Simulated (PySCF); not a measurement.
**Excitation energy of Rn(2+) by level of theory**

Rn(2+) [Xe] 4f14 5d10 6s2 6p4 (3P) → Rn(2+) [Xe] 4f14 5d10 6s1 6p4 7s1 (5P), as a difference of total energies. Calculation: PySCF 2.14, in aug-cc-pwCVDZ-PP with ECP60MDF (6s5p4d1f, 48 functions); a scalar-relativistic core potential. Correlated levels: valence: 5s2 5p6 5d10 frozen; valence and next inner shell: nothing frozen outside the core potential. The calculations carry no spin-orbit coupling.

```json
{"method": "UHF", "excitation energy (cm⁻¹)": "224010"}
{"method": "LDA", "excitation energy (cm⁻¹)": "232170"}
{"method": "PBE", "excitation energy (cm⁻¹)": "228960"}
{"method": "PBE0", "excitation energy (cm⁻¹)": "229980"}
{"method": "HSE06", "excitation energy (cm⁻¹)": "229970"}
{"method": "LC-wPBE", "excitation energy (cm⁻¹)": "233000"}
{"method": "BP86", "excitation energy (cm⁻¹)": "229780"}
{"method": "MP2 (valence)", "excitation energy (cm⁻¹)": "221970"}
{"method": "SCS-MP2 (valence)", "excitation energy (cm⁻¹)": "222550"}
{"method": "MP2 (valence and next inner shell)", "excitation energy (cm⁻¹)": "226210"}
{"method": "SCS-MP2 (valence and next inner shell)", "excitation energy (cm⁻¹)": "225740"}
```

Spin-orbit coupling is strong in these open shells (close to jj coupling). The scalar numbers leave it out and a first-order estimate fails, so it can dominate the gap to the real levels.

The promoted electron is Rydberg-like, and one or two diffuse shells describe it only roughly, which tends to raise the upper state.

One determinant can mix LS terms or lose the atom's symmetry, so its energy needn't be that of a pure term.
